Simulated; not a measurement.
Reactions of CH$_{8}$BGeN, SMILES `B[N](C)[GeH3]`.

Gas-phase electronic energies from the program, PBE0-D4/def2-TZVP geometries. CCSD(T)/CBS is the MP2 limit (def2-TZVPP, def2-QZVPP) plus CCSD(T) − MP2 in def2-TZVPP, frozen cores. This one scheme is used for every species, atoms too. Open shells (•) are unrestricted, without spin–orbit coupling. Spin–orbit coupling would lower the free atoms: a little for B, C; clearly for Ge. For Ga, Ge outer-core shells are correlated without core-valence functions, so the limit isn't a true one: a few kJ/mol of doubt a bond, and 10 to 20 or more in all where bonds break to atoms. Scalar relativity is left out up to krypton. Each species was taken in one conformer, which may not be the lowest.

Task: Order these by ΔE at CCSD(T)/CBS, lowest first. (Best estimate.)
A. `B[N](C)[GeH3]` + `CO[SiH](O)F` → `CO[SiH](F)[O][GeH3]` + `BNC`
B. `B[N](C)[GeH3]` + `[F][Zn][CH2]Cl` → `B[CH](Cl)[Zn][F]` + `C[NH][GeH3]`
C. `B[N](C)[GeH3]` + `N=C(O)Cl` → `BOC(=N)Cl` + `C[NH][GeH3]`
D. `B[N](C)[GeH3]` → B• + C• + Ge• + 8 H• + N•
E. `B[N](C)[GeH3]` + `[SH][GaH][Cl]` → `B[S][GaH][Cl]` + `C[NH][GeH3]`

Result: A (-39.9 kJ/mol), C (+57.0 kJ/mol), E (+71.5 kJ/mol), B (+111.7 kJ/mol), D (+4067.0 kJ/mol).

Largest T1 diagnostic: 0.015, for `B[CH](Cl)[Zn][F]`.

Wall-clock times of runs on species here: PBE0-D4/def2-TZVP vibrational analysis (10 runs), 28 s to 3.9 min each. They ran on 2 to 4 threads of various AMD EPYC and Arm Neoverse processors (where recorded), plus one NVIDIA H100 GPU for 2 of the runs. Some shared hosts and GPUs; development build.
